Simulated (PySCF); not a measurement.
## Frontier orbitals and the lowest excitations

Compound: C₆H₁₅N₃Si.
Atom-mapped SMILES: `[CH3:1][N:2]([CH3:3])[SiH2:4][N:5]([CH3:6])[CH2:7][CH2:8][C:9]#[N:10]` (hydrogens: H11, H12, H13 on C1; H14, H15, H16 on C3; H17, H18 on Si4; H19, H20, H21 on C6; H22, H23 on C7; H24, H25 on C8)

Cartesian coordinates in Å at the PBE0-D3(BJ)/def2-SVP level; atoms count from 1:
```xyz
25
C6H15N3Si angstrom
C     -2.702   -1.610   -0.029
N     -2.068   -0.326   -0.175
C     -2.461    0.653    0.806
Si    -1.157    0.143   -1.569
N      0.259    1.008   -1.041
C      0.762    2.191   -1.693
C      1.095    0.449   -0.013
C      2.328   -0.292   -0.568
C      3.170   -0.840    0.486
N      3.812   -1.264    1.350
H     -3.804   -1.554   -0.136
H     -2.330   -2.314   -0.788
H     -2.493   -2.047    0.965
H     -1.892    1.584    0.665
H     -3.540    0.901    0.751
H     -2.259    0.294    1.833
H     -0.896   -1.147   -2.285
H     -1.816    1.100   -2.516
H      1.667    2.011   -2.304
H     -0.003    2.606   -2.366
H      1.015    2.974   -0.953
H      1.437    1.242    0.678
H      0.500   -0.255    0.589
H      2.001   -1.115   -1.225
H      2.940    0.384   -1.185
```

Theory: TDDFT CAM-B3LYP/def2-SVPD, vertical, gas phase, core orbitals frozen in the response in PySCF 2.14.0, density-fitted response routines.

Kohn–Sham orbitals with the atoms that hold most of them (Löwdin shares over 4%, at most four atoms; ? is withheld):

| orbital | ε (eV) | atoms |
| --- | --- | --- |
| HOMO-3 | -10.87 | N10 42%, C9 32%, C8 7%, C7 5% |
| HOMO-2 | -10.71 | N10 39%, C9 29%, C8 11%, H25 5% |
| HOMO-1 | -8.20 | N5 50%, C6 9%, Si4 6%, C7 6% |
| HOMO | ? | ? |
| LUMO | 0.88 | ? |
| LUMO+1 | 1.29 | C1 12%, Si4 11%, C3 9%, C6 7% |
| LUMO+2 | 1.61 | C9 12%, C6 10%, Si4 10%, H24 9% |

(1) Which atoms hold the HOMO, and with what shares?

(2) Which atoms hold the LUMO, and with what shares?

(3) What is the HOMO energy, and the HOMO–LUMO gap?

Results:

(1) N2 (bonded to 2 C and Si) 50%; C1 (bonded to N and 3 H) 9%; C3 (bonded to N and 3 H) 8%; Si4 (bonded to 2 N and 2 H) 7%. By element: nitrogen 50% or more, carbon 16% or more, silicon 7%.

(2) Si4 (bonded to 2 N and 2 H) 13%; C9 (bonded to C and N) 9%; C8 (bonded to 2 C and 2 H) 9%; C6 (bonded to N and 3 H) 9%. By element: carbon 27% or more, silicon 13%.

(3) ε(HOMO) = -7.95 eV; the gap is 8.82 eV (0.3243 hartree).

**Question.** How does S1 compare with the orbital gap of 8.82 eV?

**Answer.** S1 is at 5.98 eV (f = 0.0097), 2.84 eV below the gap, made of HOMO→LUMO (51%), HOMO→LUMO+1 (40%). Without the coupling terms of the response equations the lowest excitation would equal the gap.

Next come S2 at 6.19 eV (f 0.0042), HOMO-1→LUMO (74%); S3 at 6.54 eV (f 0.033), HOMO→LUMO+1 (25%), HOMO→LUMO+4 (23%), HOMO→LUMO (13%); S4 at 6.65 eV (f 0.053), HOMO-1→LUMO+1 (40%), HOMO-1→LUMO+2 (21%); S5 at 6.89 eV (f 0.019), HOMO→LUMO+2 (31%), HOMO→LUMO+3 (12%), HOMO→LUMO+6 (12%).

On an Arm Neoverse V1 with one thread (shared host), this took 10 min and 1.9 GiB of memory at its peak.

One conformer stands for the species.
